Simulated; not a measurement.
The titanium ion Ti2+, 20 electrons, occupied as [Ar] 3d2. All-electron calculation, scalar-relativistic Kohn-Sham, AM05, spin-unpolarised, spherical densities, point nucleus. Program: a radial shooting solver on a logarithmic mesh with Libxc functionals.

Local quantities along the radius. ELF = 1/(1 + alpha^2) is the electron localisation function; alpha = (tau - tau_W)/tau_unif compares the Pauli kinetic energy density with that of the uniform gas. tau is taken from the large components.

r (bohr)	ELF	alpha
0.002935	1.000	0.01448
0.003309	1.000	0.01467
0.003761	1.000	0.01494
0.00424	1.000	0.01527
0.004781	1.000	0.01568
0.005434	1.000	0.01621
0.006127	1.000	0.01682
0.006963	1.000	0.01762
0.007851	1.000	0.01853
0.008852	1.000	0.01963
0.01006	1.000	0.02107
0.01134	0.999	0.02273
0.01289	0.999	0.02493
0.01454	0.999	0.02751
0.01639	0.999	0.03077
0.01863	0.999	0.03523
0.021	0.998	0.04068
0.02387	0.998	0.04842
0.02691	0.997	0.05824
0.03035	0.995	0.07167
0.03449	0.992	0.09197
0.03889	0.986	0.1195
0.0442	0.974	0.1632
0.04983	0.952	0.2253
0.05618	0.907	0.3194
0.06386	0.817	0.4738
0.072	0.678	0.6894
0.08183	0.498	1.004
0.09226	0.358	1.340
0.104	0.280	1.602
0.1182	0.270	1.645
0.1333	0.325	1.442
0.1503	0.439	1.131
0.1708	0.592	0.8308
0.1926	0.714	0.6323
0.2189	0.798	0.5034
0.2468	0.836	0.4423
0.2783	0.844	0.4305
0.3163	0.810	0.4847
0.3566	0.704	0.6484
0.4053	0.462	1.078
0.457	0.226	1.852
0.5152	0.130	2.589
0.5856	0.160	2.290
0.6603	0.333	1.414
0.7504	0.610	0.7998
0.8461	0.766	0.5526
0.954	0.822	0.4654
1.084	0.825	0.4604
1.222	0.791	0.5146
1.389	0.706	0.6450
1.567	0.568	0.8730
1.766	0.379	1.279
2.007	0.191	2.057
2.263	0.083	3.323
2.572	0.032	5.512
2.9	0.013	8.578
3.27	0.006	12.97
3.717	0.002	20.25
4.191	0.001	32.23
4.763	0.000	57.94
5.37	0.000	112.1

On this mesh the ELF has minima near r = 0.12, 0.52 bohr, which separate the shells, and maxima near 0.28 (0.84), 1.1 (0.83).

Cost: the run behind this took 0.08 s of wall time on one thread (processor not recorded).
